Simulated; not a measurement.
Values are calculated unless marked as measured or tabulated.
Xe16+, 38 electrons, occupied as [Kr] 4d2. Code: a radial shooting solver on a logarithmic mesh with Libxc functionals. Model: Dirac Kohn-Sham, XLYP, spin-unpolarised, spherical densities, finite nucleus; open shells are shared between the two j in proportion to 2j + 1; Fermi nuclear charge, rms radius 4.7859 fm.

Normalised radial functions P(r) = r R(r) (large component), r in bohr:

r,4d3/2,5s1/2
0.002346,0.0001,0.0864
0.003079,0.0001,0.1061
0.004009,0.0003,0.1278
0.005221,0.0005,0.1511
0.006853,0.0011,0.1747
0.008923,0.0021,0.1939
0.01162,0.0043,0.2039
0.01513,0.0085,0.1974
0.01986,0.0171,0.1637
0.02586,0.0331,0.0961
0.03367,0.0624,-0.0090
0.04384,0.1136,-0.1412
0.05755,0.2005,-0.2707
0.07494,0.3271,-0.3303
0.09758,0.4920,-0.2581
0.1271,0.6641,-0.0277
0.1668,0.7710,0.2930
0.2172,0.6951,0.4798
0.2828,0.3494,0.3266
0.3712,-0.2672,-0.1832
0.4833,-0.9150,-0.6416
0.6293,-1.2971,-0.5495
0.8195,-1.2066,0.1830
1.076,-0.7482,0.9608
1.401,-0.3043,1.0525
1.824,-0.0734,0.5863
2.375,-0.0086,0.1577
3.117,-0.0004,0.0173
4.059,0.0000,0.0007

4d3/2: eigenvalue -388.96 eV, 1 radial node at r = 0.333 bohr, <r> = 0.735 bohr, 90 % of the charge inside 1.08 bohr. 5s1/2 (empty): eigenvalue -272.38 eV, 4 radial nodes at r = 0.0330, 0.130, 0.341, 0.776 bohr, <r> = 1.27 bohr, 90 % of the charge inside 1.76 bohr.

Timing: the calculation behind this took 0.1 s on one thread of Arm Neoverse V2. The host was shared with other jobs, which can slow a run.
